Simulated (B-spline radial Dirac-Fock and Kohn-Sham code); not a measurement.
Binding energies of Rn⁵⁹⁺

System: Rn⁵⁹⁺ in the configuration [Ar] 3d9; nuclear rms radius 5.6915 fm (A = 222).

Model: Dirac-Fock (average of configuration) total-energy differences with a finite nucleus, the Breit interaction including its frequency dependence, and self-energy and vacuum-polarisation corrections. Program: a B-spline atomic structure program. The model has no electron correlation. Energies are counted from the vacuum level.

All terms are in eV, carry their sign (relaxation lowers the binding energy) and add up to the binding energy; ⟨r⟩ is the mean radius of the orbital in the initial state.

```
subshell  −ε (Koopmans)  relaxation    Gaunt  retardation      QED  binding energy  ⟨r⟩ (bohr)
       K       102795.6      -53.60  -417.41        39.17  -202.11        102161.7       0.015
      L1        21817.4      -18.57   -50.28         3.79   -32.39         21719.9       0.062
      L2        21119.1      -22.95   -84.47         8.36    -1.77         21018.3       0.051
      L3        18345.5      -18.93   -55.55        12.59    -4.09         18279.6       0.060
      M1         7911.1       -2.79   -11.44         0.97    -8.10          7889.7       0.158
      M2         7607.1       -3.47   -18.68         1.73    -0.78          7585.9       0.149
      M3         6935.1       -2.65   -12.23         2.91    -1.25          6921.8       0.164
    M4,5         6392.0       -3.73    -7.63         1.07     0.20               ?       0.146
```

Problem. Which binding energy belongs in the row of M4,5?

Solution. 6381.9 eV, the sum of the terms in that row (to rounding).

For the deepest level, K (1s), the Breit terms make up -0.370 % of the binding energy, QED -0.198 % and orbital relaxation -0.052 %.

Spin-orbit splittings: 2p 2738.7 eV, 3p 664.0 eV.

Going to the tabulated ground configuration of the next ion removes an electron from M4,5 (3d), computed at 6381.9 eV. NIST lists 6318 ± 7 eV as the ionisation energy of this species (theoretical), -63.91 eV from the computed value. Where a p, d or f shell is open in either ion the computed value averages over both j values and all terms, while the table refers to the lowest levels; that difference holds spin-orbit splitting (largest in heavy or highly charged ions), term energies where several electrons share open shells, and correlation, and it can reach 10 % or more.
